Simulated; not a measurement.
Question: Fm XXXII, 69 electrons, occupied as [Xe] 4f14 5d1. Calculated with a radial shooting solver on a logarithmic mesh with Libxc functionals: scalar-relativistic Kohn-Sham, LDA (Slater exchange, VWN5 correlation), spin-polarised, spherical densities, finite nucleus; open shells are filled with parallel spins first (spin-orbit coupling, left out, can overturn this in heavy ions); Fermi nuclear charge, rms radius 5.89 fm (estimated from 0.836 A^(1/3) + 0.57 fm). Some entries of the table are withheld. Estimate them.

| orbital | occ. | eigenvalue (eV) | <r> (bohr) |
|---|---|---|---|
| 1s up | 1 | -143382.1 | 0.01201 |
| 1s down | 1 | -143382.1 | 0.01201 |
| 2s up | 1 | -28454.54 | 0.05035 |
| 2s down | 1 | -28454.18 | 0.05035 |
| 2p up | 3 | -23066.69 | 0.04811 |
| 2p down | 3 | -23066.35 | 0.04811 |
| 3s up | 1 | -8041.141 | 0.1301 |
| 3s down | 1 | -8040.931 | 0.1301 |
| 3p up | 3 | -6572.369 | 0.1362 |
| 3p down | 3 | -6572.151 | 0.1362 |
| 3d up | 5 | -5459.181 | 0.1244 |
| 3d down | 5 | -5458.882 | 0.1244 |
| 4s up | 1 | -2783.046 | 0.2779 |
| 4s down | 1 | -2782.682 | 0.2779 |
| 4p up | 3 | -2300.569 | 0.3023 |
| 4p down | 3 | -2300.196 | 0.3023 |
| 4d up | 5 | -1874.121 | 0.3107 |
| 4d down | 5 | -1873.685 | 0.3107 |
| 4f up | 7 | -1446.223 | 0.2974 |
| 4f down | 7 | -1445.786 | 0.2973 |
| 5s up | 1 | -1259.758 | 0.5371 |
| 5s down | 1 | -1258.119 | 0.5368 |
| 5p up | 3 | (1) | 0.5896 |
| 5p down | 3 | (2) | 0.5893 |
| 5d up | 1 | -918.9706 | 0.6349 |
| 5d down | 0 | -917.0292 | 0.6348 |

Answer: 
(1) 5p up eigenvalue (eV): -1086.591
(2) 5p down eigenvalue (eV): -1084.731

Cost: the calculation behind this took 0.24 s of wall time on one thread (processor not recorded).
